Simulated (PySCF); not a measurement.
**Dipole moment and polarisability of `[H]/N=C\C1=CC=CC=CC1`**

Compound: C₈H₉N.
Structure used (GFN2-xTB), in Å, numbered top down from 1:
```xyz
18
C8H9N angstrom
N      3.0424   -0.5468   -0.6948
C      2.1762    0.3707   -0.7322
C      0.8743    0.4395   -0.0844
C     -0.0202    1.3891   -0.4508
C     -1.3927    1.4230   -0.0629
C     -2.1645    0.3296    0.1538
C     -1.7200   -1.0270    0.0299
C     -0.4831   -1.4511    0.3228
C      0.4992   -0.5448    0.9871
H      2.7900   -1.3540   -0.1242
H      2.4288    1.2281   -1.3531
H      0.3035    2.1742   -1.1233
H     -1.8754    2.3921   -0.0942
H     -3.2286    0.4755    0.2892
H     -2.4498   -1.7335   -0.3442
H     -0.1764   -2.4613    0.0914
H      1.3663   -1.0856    1.3650
H      0.0213   -0.0113    1.8133
```

Level: PBE0/def2-SVPD (PySCF), static field, nuclei fixed, core orbitals frozen in the response. The polarisability tensor in these axes (au):

```
x   136.37  -9.73  -7.04
y    -9.73 104.27  -8.06
z    -7.04  -8.06  69.53
```

Problem. Diagonalise the tensor; give its mean and Δα, where Δα² is half the sum of the squared differences of the eigenvalues.

Solution. Principal values 66.57, 104.20 and 139.40 au; mean 103.39 au = 15.32 Å³ = 17.05 × 10⁻⁴⁰ C²·m²/J; Δα = 63.09 au (61 % of the mean).

Problem. What is the dipole moment, and where does it point?

Solution. (-2.67, 0.23, 0.88) D, 2.82 D in size, pointing from the negative to the positive side. Measured along this direction, the outermost atoms are N1 at the negative end and H14 at the positive end.

Problem. Directions of the eigenvectors, and the extent of the frame along each?

Solution. Largest value along (0.97, -0.25, -0.07), where the nuclei span 6.38 Å; middle along (0.23, 0.94, -0.26), 4.78 Å; least along (0.13, 0.24, 0.96), 2.81 Å. The response follows the extents in order.

Problem. Molar refractivity from α?

Solution. Lorentz–Lorenz: R = (4π/3)N_A α = 2.5225 cm³/(mol·Å³) × 15.32 Å³ = 38.6 cm³/mol, in the limit of long wavelengths.

Problem. Find the Langevin capture rate constant for H3+ (3.023 u) meeting this molecule (119.073 u), k = 2.342 × 10⁻⁹ cm³/s × √(α in Å³ / reduced mass in u).

Solution. The reduced mass is 2.95 u, so k = 5.34 × 10⁻⁹ cm³/s. The formula leaves out the permanent dipole, which adds to the capture rate.

Geometry: GFN2-xTB, one conformer, isolated molecule.

Cost: the TDDFT PBE0/def2-SVPD run behind this (18 atoms in its input) took 87 s on one thread of Intel Xeon Platinum 8175M, with a peak memory of 1 GiB. The host was shared with other jobs, which can slow a run.
